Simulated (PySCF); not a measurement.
Order these species by their calculated properties.

Each SMILES stands for a single optimised conformer of the isolated species (atoms past krypton carry core potentials, spin–orbit coupling is left out). Electronic properties by PySCF.

Dipoles, sizes and rotational constants follow the conformer. The torsions of the flexible species, by atom-mapped SMILES:
- `[CH3:1][C:2]([CH3:3])([CH3:4])[c:5]1[cH:6][cH:7][cH:8][o:9]1`: C1–C2–C5–C6 120°
- `[CH3:1][O:2][C:3](=[O:4])[GeH3:5]`: C1–O2–C3–O4 0°
- `[BH2:1][O:2][C@H:3]([CH3:4])[CH2:5][F:6]`: B1–O2–C3–C4 -115°, O2–C3–C5–F6 -179°
- `[CH3:1][C:2]([CH3:3])([CH3:4])[c:5]1[cH:6][cH:7][o:8][cH:9]1`: C1–C2–C5–C6 60°

The conformers of `[SiH3]C[C@H]1CBCCC1` aren't listed.

Problem. Rank by electronic spatial extent ⟨r²⟩ about the centre of nuclear charge, highest first (CAM-B3LYP/def2-SVPD at PBE0-D3(BJ)/def2-SVP geometries).
A. `C[Si@H](Br)C#[C][GeH3]`
B. `C1C[O][GeH2][O]1`
C. `[C@H](OB)(CF)C`
D. `CC(C)(C)c1ccco1`
E. `CO[C](=O)[GeH3]`
F. `CC(C)(C)c1ccoc1`

Solution. A (3166 bohr²), F (1251 bohr²), D (1218 bohr²), E (820 bohr²), C (671 bohr²), B (548 bohr²).

Problem. Rank by static isotropic polarisability, highest first (CAM-B3LYP/def2-SVPD at PBE0-D3(BJ)/def2-SVP geometries).
A. `[PH3]->[Pt]<-[PH3]`
B. `CC(C)(C)c1ccoc1`
C. `C1C[O][GeH2][O]1`
D. `[H][In]([H])([H])<-[As](C)(C)C`
E. `CO[C](=O)[GeH3]`
F. `C1CCBC[C@@H]1C[SiH3]`
G. `B1SCCS1`

Solution. D (116.4 au), F (110.3 au), A (98.8 au), B (94.6 au), G (75.2 au), E (64.6 au), C (57.6 au).

Problem. Rank by HOMO–LUMO gap, lowest first (CAM-B3LYP/def2-SVPD at PBE0-D3(BJ)/def2-SVP geometries).
A. `CO[C](=O)[GeH3]`
B. `B1SCCS1`
C. `[H][In]([H])([H])<-[As](C)(C)C`
D. `C1C[O][GeH2][O]1`

Solution. B (8.52 eV), C (9.27 eV), A (9.85 eV), D (10.03 eV).

Problem. Rank by smallest rotational constant, lowest first (PBE0-D3(BJ)/def2-SVP).
A. `C[Si@H](Br)C#[C][GeH3]`
B. `CO[C](=O)[GeH3]`
C. `[H][In]([H])([H])<-[As](C)(C)C`
D. `C1C[O][GeH2][O]1`

Solution. A (0.289 GHz), C (0.728 GHz), B (1.372 GHz), D (2.321 GHz).

Problem. Rank by lowest triplet excitation (Tamm–Dancoff), highest first (TDA CAM-B3LYP/def2-SVPD at PBE0-D3(BJ)/def2-SVP geometries).
A. `B1SCCS1`
B. `CC(C)(C)c1ccoc1`
C. `[H][In]([H])([H])<-[As](C)(C)C`
D. `C[Si@H](Br)C#[C][GeH3]`
E. `[O]1CC[O][GeH2]1`
F. `B1CCC[C@H](C1)C[SiH3]`
G. `[PH3]->[Pt]<-[PH3]`

Solution. E (6.31 eV), C (5.96 eV), F (5.32 eV), D (4.56 eV), A (4.34 eV), B (4.08 eV), G (3.39 eV).

Problem. By how much do the two ends of that ranking differ?

Solution. By 2.92 eV, between `C1C[O][GeH2][O]1` and `[PH3]->[Pt]<-[PH3]`.

Problem. Rank by dipole moment, lowest first (CAM-B3LYP/def2-SVPD at PBE0-D3(BJ)/def2-SVP geometries).
A. `[H][In]([H])([H])<-[As](C)(C)C`
B. `C1C[O][GeH2][O]1`
C. `C[Si@H](Br)C#[C][GeH3]`
D. `O=[C](OC)[GeH3]`
E. `BO[C@H](C)CF`
F. `c1(C(C)(C)C)ccoc1`

Solution. B (0.05 D), E (0.37 D), F (0.96 D), D (1.83 D), C (2.13 D), A (5.37 D).

Wall times: PBE0-D3(BJ)/def2-SVP geometry optimisation (4 runs, 11 to 17 atoms), 32 s to 1.8 min each; TDDFT CAM-B3LYP/def2-SVPD (10 runs, 9 to 23 atoms), 13 s to 21 min each. They ran on one thread of Arm Neoverse V1 or Intel Xeon at 2.5 GHz (where recorded). The times give a sense of scale, and aren't a controlled comparison. Some hosts were shared with other jobs.
